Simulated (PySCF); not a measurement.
BH₃N, SMILES B[NH] (connectivity only; charge and spin as stated), charge -1, multiplicity 1. Atoms are numbered in the order given.

```xyz
5

B     -0.0261    -0.6662     0.0000
N      0.1520     0.6911     0.0000
H      0.9435    -1.4330     0.0000
H     -1.1289    -1.2462     0.0000
H     -0.7482     1.1722     0.0000
```
Charge -1, spin multiplicity 1.

Geometry: PBE0-D3(BJ)/def2-TZVPD. The multiplicity is an assumed one; other spin states were not compared. The isomer is the one that the SMILES or the coordinates give; other isomers of the formula were not compared.

Computed with PySCF with r2SCAN/def2-TZVPD.

Mulliken values depend strongly on the basis, most of all with diffuse functions as here. Atomic charges (e):

```json
[
 {"atom": "B1", "Mulliken": "-0.38", "meta-Löwdin": "-0.28", "IAO": "-0.21"},
 {"atom": "N2", "Mulliken": "-0.54", "meta-Löwdin": "-0.65", "IAO": "-0.75"},
 {"atom": "H3", "Mulliken": "-0.09", "meta-Löwdin": "-0.10", "IAO": "-0.10"},
 {"atom": "H4", "Mulliken": "-0.09", "meta-Löwdin": "-0.12", "IAO": "-0.13"},
 {"atom": "H5", "Mulliken": "0.10", "meta-Löwdin": "0.15", "IAO": "0.19"}
]
```
